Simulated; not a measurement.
Breaking the In1–H2 bond in H3In (SMILES [InH3]) (multiplicity 1 held, fragments rigid). Energies count from the point at 1.731 Å.
Geometry at that point (charge 0, multiplicity 1):
```tsv
atom	x (Å)	y (Å)	z (Å)
In	0.0000	0.0000	0.0000
H	0.6866	-0.4744	1.5160
H	-0.3914	1.6604	-0.2909
H	-0.2953	-1.1861	-1.2251
```

Restricted levels (R-, RO-) in cc, def2 and unpolarised 6-31G sets keep to the state of the molecule at rest. Active spaces are followed from a long bond inwards. Levels need not reach the same state.

Correlated levels freeze the cores. Filled d and f shells under p-block atoms count as core.

Run with an electronic-structure code (Gaussian basis) for Hartree–Fock, density functionals and correlated methods. Each number belongs to the level named beside it. In def2 rows elements past Kr take small-core potentials, without spin–orbit coupling.

R-PBE/def2-TZVPP gives 95.25 kcal/mol for the energy at R = 5.538 Å.

Task: How do the other levels lie against it? Give each less PBE: R-r2SCAN/def2-TZVPP, R-wB97X-V/def2-TZVPP, R-MP2/def2-TZVPP, R-CCSD(T)/def2-TZVPP, SC-NEVPT2 on CASSCF(2,2)/def2-TZVPP, FIC-MRCISD+Q on CASSCF(2,2)/def2-TZVPP.

Result: R-r2SCAN/def2-TZVPP 8.79; R-wB97X-V/def2-TZVPP 41.57; R-MP2/def2-TZVPP 10.32; R-CCSD(T)/def2-TZVPP -29.54; SC-NEVPT2 on CASSCF(2,2)/def2-TZVPP -23.75; FIC-MRCISD+Q on CASSCF(2,2)/def2-TZVPP -20.76 kcal/mol. 3 of 6 lie above PBE; the widest gap is to R-wB97X-V/def2-TZVPP. At this stretch restricted CCSD(T) has broken down (T1 = 0.17) and falls below both multireference levels: its value is a failure of the method, not the bond's true energy.

Doubts at one or more of the structures used: a restricted determinant that unrestricted orbitals would lower (R-PBE/def2-TZVPP, R-r2SCAN/def2-TZVPP, R-wB97X-V/def2-TZVPP, R-MP2/def2-TZVPP, R-CCSD(T)/def2-TZVPP); other coupled-cluster roots lie near (R-CCSD(T)/def2-TZVPP); T1 above 0.05 (R-CCSD(T)/def2-TZVPP).

The program is a first-principles code.
